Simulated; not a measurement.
Consider the ligand exchange at a B–N bond: `C=C=NB(C)C` + `O=CO` → `CB(C)OC=O` + `C=C=N`.

Program: an electronic-structure code. Geometries: PBE0-D4/def2-TZVP. ΔE: electronic, gas phase. CBS: MP2 limit from def2 TZ/QZ plus the TZ coupled-cluster correction, frozen cores. This one scheme is used for every species. DFT in def2-TZVPP. Each species was taken in one conformer, which may not be the lowest.

```csv
level,ΔE (kJ/mol)
ωB97M-V,3.9
r2SCAN,14.1
MP2/CBS(def2),13.8
CCSD/CBS(def2),4.0
```

(1) What does CCSD(T)/CBS give? (An estimate is asked.)

Largest T1 diagnostic among the species: 0.016.

Results:

(1) The calculation gave: +5.7 kJ/mol. The listed levels differ from it by -1.8, 8.4, 8.1, -1.7 kJ/mol.

From PBE to PBE0 (25 % exact exchange), in def2-TZVPP and without D4, ΔE moves by −5.3 kJ/mol. In def2-TZVPP, CCSD(T) changes the Hartree–Fock value by +6.0 kJ/mol (the triples alone add +1.7 kJ/mol) and MP2 changes it by +14.1 kJ/mol.

CCSD(T)/CBS has its own doubt, a few kJ/mol and more with outer-core shells, so smaller differences from it don't rank the levels.

Wall-clock times of runs on species here (5 to 14 atoms): PBE0-D4/def2-TZVPP single point (4 runs), 0.6 to 3.8 s each; CCSD(T)/def2-TZVPP single point (4 runs), 4.2 s to 19 min each. They ran on 2 to 4 threads of various AMD EPYC and Arm Neoverse processors. The hosts were shared, and the program was a development build.
